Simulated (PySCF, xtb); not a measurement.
Al2(mu-OMe)2(OH)4 (C2H10Al2O6), SMILES [OH][Al]([O]C)[OH].[OH][Al]([O]C)[OH] (of the two monomers; the molecule is their bridged dimer), neutral, multiplicity 1. One conformer was computed; it need not be the lowest.

Harmonic wavenumbers (cm⁻¹) from GFN2-xTB in xtb at its own minimum, in rising order: 34, 48, 55, 67, 87, 106, 108, 126, 160, 177, 187, 203, 221, 239, 240, 284, 287, 294, 302, 312, 357, 360, 370, 376, 449, 456, 472, 543, 768, 795, 914, 929, 1089, 1117, 1142, 1144, 1148, 1148, 1410, 1410, 1472, 1472, 1481, 1481, 2948, 2949, 2963, 2963, 2966, 2967, 3805, 3805, 3835, 3835.

Question: What does B3LYP-D3(BJ)/def2-SVP (PySCF) give at its own minimum? (Estimate from the structure and the level; the computed values follow.)

Answer: 52, 73, 83, 94, 119, 125, 138, 169, 172, 197, 206, 211, 235, 276, 291, 298, 305, 341, 348, 352, 487, 548, 558, 565, 576, 618, 625, 636, 807, 829, 910, 923, 1103, 1158, 1181, 1183, 1209, 1210, 1465, 1469, 1476, 1476, 1483, 1484, 3028, 3029, 3121, 3121, 3131, 3131, 3928, 3928, 3933, 3934. Paired by order, the mean absolute difference is 65 cm⁻¹ and the zero-point energies are 84.2 and 89.1 kcal/mol.
